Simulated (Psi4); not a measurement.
C$_{2}$H$_{6}$N (SMILES C=[NH+]C), charge +1, singlet, at a GFN2-xTB geometry.

The Psi4 input:
```
memory 2 GB

molecule mol {
1 1
C     1.196705    0.198002   -0.255143
N     0.156203   -0.258830    0.298603
C    -1.192818    0.058660   -0.044181
H     1.119568    0.903369   -1.075976
H     2.185864   -0.098450    0.070416
H     0.247177   -0.924346    1.072692
H    -1.704677    0.478110    0.825336
H    -1.236808    0.767256   -0.869450
H    -1.727870   -0.854098   -0.317293
}

set {
  basis 3-21g
  reference rks
}

energy('r2scan')
print_variables()
```

What is the computed number of basis functions (R2SCAN/3-21G run with Psi4)?

39

Give the nuclear repulsion energy at the level R2SCAN/3-21G.

79.9389 Eh

What is the computed total energy (R2SCAN/3-21G)?

-133.4765 Eh

Roughly what does it cost on one core?

very roughly 12 core-seconds.
